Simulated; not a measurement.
A set of 12 reactions (isomerisation), with CCSD(T)/CBS values in kJ/mol:

```csv
reaction,ΔE
`C[N]([SiH3])[AlH][F]` → `[CH3][Al]([NH2])[SiH2]F`,29.6
`CBOCN` → `BNC(C)O`,16.6
`N=C1OB1N` → `N#CB(N)O`,-220.4
`NCOC[SiH3]` → `CC(O)N[SiH3]`,-126.3
`CO[SiH](N)[SiH3]` → `CO[SiH2][SiH2]N`,29.1
`O=CN[SiH3]` → `N[SiH2]C=O`,59.9
`B/C=C(\C)O` → `CB(C)C=O`,-38.0
`C1CCCC1` → `C[C@H]1C[C@@H]1C`,78.6
`FC1N[SiH2]1` → `N=C[SiH2]F`,-209.9
`Cc1ccco1` → `C=C1OC=C1C`,184.7
`CB(S)CF` → `FCCBS`,31.1
`CCCC#N` → `CC(C)C#N`,-3.5
```

Computed with an electronic-structure code on PBE0-D4/def2-TZVP structures; ΔE is electronic, products minus reactants. CCSD(T)/CBS is the MP2 limit (def2-TZVPP, def2-QZVPP) plus CCSD(T) − MP2 in def2-TZVPP, frozen cores. DFT in def2-TZVPP. B3LYP here is the variant with VWN-RPA as its local correlation; programs differ in this. Each species was taken in one conformer, which may not be the lowest.

(1) Give the mean, mean absolute and largest difference (level minus CCSD(T)/CBS, kJ/mol) for: PBE-D4, PBE0-D4, B2PLYP, PBE, PBE0, B3LYP, MP2/def2-TZVPP, CCSD/def2-TZVPP, CCSD(T)/def2-TZVPP, MP2/def2-QZVPP, SCS-MP2/def2-QZVPP, HF/CBS(def2), MP2/CBS(def2), CCSD/CBS(def2). (An estimate is asked.)

The largest T1 diagnostic in the set is 0.015, for `O=CN[SiH3]` (customary mark 0.02).

CCSD(T)/CBS is a level of theory with its own doubt, and the functionals carry their triple-zeta basis error, so these figures describe this set and don't rank the functionals.

## Answers

(1) The calculation gave: 
```csv
level,mean,mean absolute,largest
PBE-D4,7.1,12.1,48.3
PBE0-D4,6.9,9.6,36.4
B2PLYP,1.7,3.2,7.1
PBE,6.6,13.1,48.5
PBE0,6.5,10.2,36.6
B3LYP,2.4,6.3,16.5
MP2/def2-TZVPP,1.9,4.9,16.2
CCSD/def2-TZVPP,-0.9,2.7,-8.6
CCSD(T)/def2-TZVPP,0.1,1.7,4.1
MP2/def2-QZVPP,1.8,4.7,16.6
SCS-MP2/def2-QZVPP,-0.8,4.0,11.7
HF/CBS(def2),-3.5,9.5,-30.5
MP2/CBS(def2),1.8,4.6,16.8
CCSD/CBS(def2),-1.0,1.4,-6.0
```

Wall times of runs on species here (8 to 15 atoms): PBE-D4/def2-TZVPP single point (24 runs), 0.95 to 8.5 s each on 2 to 4 threads, plus one NVIDIA H100 GPU for one of the runs; CCSD(T)/def2-TZVPP single point (24 runs), 3.6 s to 20 min each on 2 to 4 threads, plus one NVIDIA H100 GPU for 2 of the runs. They ran on various AMD EPYC, Arm Neoverse and Intel Xeon processors. The hosts and some GPUs were shared with other jobs. The program was a development build.
